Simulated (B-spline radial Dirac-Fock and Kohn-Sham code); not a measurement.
**Compton profile of Fr⁷⁵⁺**

System: francium as Fr⁷⁵⁺, configuration 1s2 2s2 2p6 3s2.

The run's input, task.json:

```json
{"items": [{
  "Z": 87,
  "q": 75,
  "cfg": [[1, 0, 2], [2, 0, 2], [2, 1, 6], [3, 0, 2]],
  "A": 223,
  "rrms": 5.6951,
  "do": ["scatter"],
  "s": [0.0, 0.05, 0.1, 0.15, 0.2, 0.25, 0.3, 0.35, 0.4, 0.45, 0.5, 0.6, 0.7, 0.8, 0.9, 1.0, 1.1, 1.2, 1.4, 1.6, 1.8, 2.0, 2.5, 3.0, 3.5, 4.0, 5.0, 6.0],
  "pz": [0, 0.1, 0.2, 0.3, 0.4, 0.5, 0.6, 0.8, 1.0, 1.2, 1.4, 1.6, 1.8, 2.0, 2.5, 3.0, 4.0, 5.0, 7.0, 10.0, 15.0, 20.0, 30.0, 40.0, 60.0, 100.0],
  "hv_scatter": [1000, 5000, 8047.8, 17479.3, 20000, 30000, 200000, 1000000]
}]}
```

Launch: `python xray_run.py task.json out`

These are calculated numbers from an atomic code on a B-spline grid; the model is the impulse approximation on Dirac-Fock densities. pz is in atomic units of momentum; subshell profiles are per electron, for a selection of subshells; open shells are spread over both j values by their weights.

| pz | J total | J 2s1/2 | J 2p1/2 | J 3s1/2 |
| --- | --- | --- | --- | --- |
| 4 | 0.2477 | 0.0268 | 0.0137 | 0.0435 |
| 5 | 0.2345 | 0.0261 | 0.0137 | 0.0377 |
| 7 | 0.2068 | 0.0241 | 0.0137 | 0.0261 |
| 10 | 0.1711 | 0.0204 | 0.0135 | 0.0129 |
| 15 | 0.1361 | 0.0137 | 0.0128 | 0.00550 |
| 20 | 0.1125 | 0.00808 | 0.0114 | 0.00517 |
| 30 | 0.06624 | 0.00219 | 0.00777 | 0.00236 |
| 40 | 0.03680 | 0.000830 | 0.00456 | 0.000521 |
| 60 | 0.01424 | 0.000692 | 0.00137 | 0.000179 |
| 100 | 0.003673 | 0.000300 | 0.000162 | 8.85e-05 |

Question: What is the peak value J(0), and which subshell contributes most to it?

Answer: J(0) = 0.2759. The 3s1/2 subshell gives the largest part, 41 %.

Mean momentum ⟨p⟩ by subshell (a.u.): 1s1/2 100, 2s1/2 36.4, 2p1/2 47.2, 2p3/2 39.4, 3s1/2 20.1.
